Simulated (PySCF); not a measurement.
## Why did this PySCF run fail?

```python
from pyscf import gto, scf, cc

mol = gto.M(
    atom='P 0 0 0',
    basis='crenbl',
    ecp={'P': 'crenbl'},
    charge=2,
    spin=5,
    verbose=4,
)
mf = scf.UHF(mol)
mf.kernel()
mycc = cc.CCSD(mf)
mycc.kernel()
mf.dip_moment()
print('orbital energies (hartree):', [e[max(0, n-3):n+3].round(4) for e, n in zip(mf.mo_energy, mol.nelec)])
```

```bash
$ OMP_NUM_THREADS=1 python input.py
```

The log, shortened:

```
Traceback (most recent call last):
  File "input.py", line 3, in <module>
    mol = gto.M(
          ^^^^^^
  File "pyscf/gto/mole.py", line 119, in M
    mol.build(*args, **kwargs)
  File "pyscf/gto/mole.py", line 2604, in build
    self.nelec
  File "pyscf/gto/mole.py", line 2390, in nelec
    assert (nalpha >= 0 and nbeta >= 0)
            ^^^^^^^^^^^^^^^^^^^^^^^^^^
AssertionError
```

**Question.** Which setting is at fault, why, and what does a mended input give?

**Answer.** The spin (2S) (5): it asks for more unpaired electrons than the system has. With this edit
```diff
-     spin=5,
+     spin=1,
```
the run finishes: E(SCF) = -5.265553 Eh, 7 cycles, E(CCSD) − E(SCF) = -0.03507 Eh, ⟨S²⟩ = 0.750.

No search for the lowest solution was made.
